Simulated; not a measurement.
Correlation energies from several functionals, in hartree. Species: Ca2+ [Ar]; Ru3+ [Kr] 4d5; He [He]; Fr [Rn] 7s1. Calculated with a radial shooting solver on a logarithmic mesh with Libxc functionals: non-relativistic Kohn-Sham, exchange-only LDA, spin-polarised, spherical densities, point nucleus. Every spin shell is full or empty, so the densities are truly spherical. Functionals are evaluated on that one density, not self-consistently.

functional,Ca2+,Ru3+,He,Fr
PW92,-1.5113,-3.9124,-0.11055,-9.0752
PZ,-1.5085,-3.9039,-0.11039,-9.0858
Wigner,-0.94653,-2.1017,-0.095166,-4.6653
PBE,-0.73858,-2.1317,-0.040776,-5.3646
LYP,-0.78848,-2.0481,-0.043400,-4.7026
P86,-0.84087,-2.4143,-0.042864,-6.0332
AM05,-1.3755,-3.6376,-0.096127,-8.5612
TPSS,-0.74298,-2.1326,-0.042074,-5.3607
r2SCAN,-0.73133,-2.1361,-0.037539,-5.4181
Tao-Mo,-0.68440,-2.0510,-0.028407,-5.2454

Time and hardware: 4 timed runs behind this took 0.16 to 0.64 s of wall time each, on one thread (processor not recorded).
